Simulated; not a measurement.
`FC(F)(F)C[O][GaH2]` + silanol → `[SiH3][O][GaH2]` + `OCC(F)(F)F` at 298.15 K and 1 bar (ligand exchange at a Ga–O bond).

Calculated with an electronic-structure code (gas phase, PBE0-D4/def2-TZVP geometries, no zero-point term in ΔE). CCSD(T)/CBS adds triple-zeta CCSD(T) − MP2 to the extrapolated MP2 energy (def2 sets, frozen cores). For Ga outer-core shells are correlated without core-valence functions, which leaves a few kJ/mol of doubt a bond. Scalar relativity is left out up to krypton. Each species was taken in one conformer, which may not be the lowest.

```tsv
species	CCSD(T)/CBS energy (Eh)	H − E (kJ/mol)	S (J/(mol·K))
`FC(F)(F)C[O][GaH2]`	-2377.01253	184.2	383.8
`O[SiH3]`	-366.69042	113.6	257.8
`[SiH3][O][GaH2]`	-2291.24790	130.4	331.5
`OCC(F)(F)F`	-452.45922	169.9	320.2
```

H − E and S are ideal-gas, rigid-rotor, harmonic terms from PBE0-D4/def2-TZVP, for one conformer and one mirror image of each species. 1 Eh = 2625.50 kJ/mol, R = 8.31446 J/(mol·K).

**Question.** By hand: ΔE, ΔH, ΔS and ΔG.

**Answer.** ΔE = (-2291.24790) + (-452.45922) − (-2377.01253) − (-366.69042) = -0.00417 Eh = -10.9 kJ/mol. Δ(H − E) = 130.4 + 169.9 − 184.2 − 113.6 = 2.5, so ΔH = -8.4 kJ/mol. ΔS = 331.5 + 320.2 − 383.8 − 257.8 = 10.1 J/(mol·K). ΔG = -8.4 − 298.15 × (10.1)/1000 = -11.4 kJ/mol.

**Question.** By hand: the equilibrium constant, and the temperature at which ΔG would vanish if ΔH and ΔS stayed fixed.

**Answer.** log₁₀ K = −ΔG/(RT ln 10) = 2.0. ΔH and −TΔS have one sign here, so there is no such temperature.

TΔS isn't small against ΔH here. A doubt of 5 kJ/mol in ΔE shifts log₁₀ K by 0.9 here. Other conformers and mirror images would add mixing entropy, several J/(mol·K) or more a flexible species. Modes under 60 cm⁻¹, often nearly free rotors, make the harmonic entropy too high. These are equilibria of isolated gas molecules and say nothing of rates. Largest T1 diagnostic: 0.014 (customary marks: 0.02 for closed shells, 0.045 for open ones).

ΔS is within the doubt of such terms, so its sign, and with it that verdict, could turn.

Wall times of runs on species here (6 to 11 atoms): PBE0-D4/def2-TZVP relaxation (4 runs), 6 s to 2 min each; PBE0-D4/def2-TZVP vibrational analysis (4 runs), 22 s to 4.6 min each. They ran on 2 to 4 threads of AMD EPYC 9R45 or Arm Neoverse V2 (where recorded). Some hosts were shared with other jobs. The program was a development build.
